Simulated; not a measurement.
Results of a calculation; reference values are marked as such.
Species: Se4+. Configuration: [Ar] 3d10 4s2.

Level of theory: non-relativistic Kohn-Sham, exchange-only B88, spin-polarised, spherical densities, point nucleus (a radial shooting solver on a logarithmic mesh with Libxc functionals).

Energy parts (eV):
| part | energy |
|---|---|
| total | -65204.986 |
| kinetic | 65204.986 |
| electron-nucleus | -154477.115 |
| Hartree | 26358.696 |
| exchange | -2291.553 |

Orbitals (lengths in bohr, moments of r in powers of bohr):
| orbital | occ. | eigenvalue (eV) | <r^2> |
|---|---|---|---|
| 1s | 2 | -12355.57 | 0.002711 |
| 2s | 2 | -1612.535 | 0.04709 |
| 2p | 6 | -1453.522 | 0.03647 |
| 3s | 2 | -255.7387 | 0.3932 |
| 3p | 6 | -201.0252 | 0.4126 |
| 3d | 10 | -104.0470 | 0.4803 |
| 4s | 2 | -59.9180 | 2.949 |

The highest occupied level is 4s at -59.918 eV. The density falls to 0.001 e/bohr^3 at r = 2.96 bohr. Summed over all electrons, <r^2> = 14.28 bohr^2, which gives a Langevin (diamagnetic) susceptibility term of -11.3 x 10^-6 cm^3/mol. The electron density at the nucleus is 2.71e+04 e/bohr^3. Virial ratio -V/T = 2.00000.

The run behind this took 0.19 s (wall time) on one thread (processor not recorded).
